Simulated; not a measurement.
The gradient vanishes at this geometry of VH3.

```xyz
4

V     -0.0003    -0.0010     0.0030
H      1.6644    -0.0106    -0.0019
H     -0.8197     1.4478    -0.0165
H     -0.8445    -1.4362     0.0154
```
Charge 0, spin multiplicity 1.

Minimum or saddle, according to PBE0/def2-TZVP, unrestricted?

Minimum. Harmonic wavenumbers (cm⁻¹): 252, 267, 700, 1725, 1734, 1797. At this level the state lies 13.5 kcal/mol above the end found at multiplicity 3. With <S²> = 1.01, this M_S = 0 solution mixes singlet and triplet and is not a pure singlet.
